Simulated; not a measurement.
Coulomb parameter of the 5f shell of the einsteinium ion Es2+ in the model configuration [Rn] 5f10 7p1, as a second difference U = [E(n + 0.5) + E(n - 0.5) - 2 E(n)] / (0.5)^2 with all orbitals relaxed. "Bare": the charge of the atom changes with n. "Screened": the 7p shell takes up the change at fixed total charge, which measures U(5f,5f) + U(7p,7p) - 2 U(5f,7p). Calculated with a radial shooting solver on a logarithmic mesh with Libxc functionals: Dirac Kohn-Sham, BLYP, spin-unpolarised, spherical densities, finite nucleus; open shells are shared between the two j in proportion to 2j + 1; Fermi nuclear charge, rms radius 5.85 fm (estimated from 0.836 A^(1/3) + 0.57 fm).

case               configuration  E - E(n) (eV)
start              [Rn] 5f10 7p1          0.000
bare +0.5        [Rn] 5f10.5 7p1        -11.251
bare -0.5         [Rn] 5f9.5 7p1         14.880
screened +0.5  [Rn] 5f10.5 7p0.5         -6.122
screened -0.5   [Rn] 5f9.5 7p1.5          7.610

U(bare) = 14.513 eV, U(screened by 7p) = 5.952 eV.

Cost: 5 timed runs behind this needed 0.19 to 0.21 s of wall time each (median 0.2 s), on one thread (processor not recorded).
